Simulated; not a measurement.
Saddle point of CH$_{6}$ClNSi, singlet (CH₆ClNSi ([CH3][NH][SiH2][Cl]) → CH₅NSi ([CH3][N][SiH2]) + HCl; bonds formed: Cl2–H5; bonds broken: Si1–Cl2, N3–H5), PBE0-D4/def2-TZVP structure:

Si1  (-1.385, -0.142, -0.615)
Cl2  (1.192, -1.660, -2.089)
N3  (0.120, -0.059, -0.038)
C4  (0.732, 0.598, 1.087)
H5  (0.764, -0.687, -0.762)
H6  (-2.467, 0.583, 0.086)
H7  (-1.686, -0.930, -1.812)
H8  (0.009, 1.159, 1.683)
H9  (1.214, -0.145, 1.727)
H10  (1.506, 1.284, 0.734)
(Å)

Energies are electronic, without zero-point energy. Barriers and step energies count from the start structure reached by relaxing down the imaginary mode; all methods use the PBE0-D4 structures, on which another method's saddle can fall below an end. Basis: def2-TZVPP, with def2-QZVPP for the basis limit; cores frozen in the correlated methods. B3LYP uses VWN-RPA correlation. Extrapolation: Hartree–Fock as exp(−7.88 √X), correlation as X^−2.97.

```
      method  barrier (kJ/mol)  step energy (kJ/mol)
       SPW92             264.2                 262.4
      PBE-D4                 ?                 259.2
     BLYP-D4             255.9                 247.3
   r2SCAN-D4             283.9                 279.0
      B97M-V             294.4                 289.0
     PBE0-D4             290.5                 288.1
    B3LYP-D4                 ?                 273.1
  r2SCAN0-D4             299.8                 299.3
    BHLYP-D4                 ?                 305.7
CAM-B3LYP-D4             289.8                 288.5
     wB97X-V             303.1                 302.7
     wB97M-V             297.8                 297.6
      B2PLYP             286.0                 279.8
    PBE-QIDH             304.7                 302.5
  RPA on PBE             295.4                 281.0
          HF             328.2                 338.5
         MP2             296.0                 285.8
        CCSD             304.9                 299.8
     CCSD(T)             297.2                 288.8
```

Task: Fill in the withheld barriers. (To be estimated.)

Result: Computed: PBE-D4 266.5; B3LYP-D4 277.2; BHLYP-D4 302.7 kJ/mol. Each is the energy of the saddle less that of the start structure, by the same method.

For comparison, the barrier by CCSD(T) at an estimated basis limit (MP2 extrapolated from triple and quadruple zeta, plus CCSD(T) − MP2 in triple zeta) is 291.0 kJ/mol.

The T1 diagnostic stays at or below 0.017.

Labels in which every atom is bracketed show which atoms are joined, not bond orders.

For scale, one of the runs: CCSD(T)/def2-TZVPP, 230 basis functions, launched by `dft run in.yaml --threads 4 --pin off --events-out ev --progress --plain --max-ram 9574MiB`. Time: 2.5 min of wall clock on 4 CPU threads of an AMD EPYC; the host was shared. Peak host memory: 3.8 GiB.
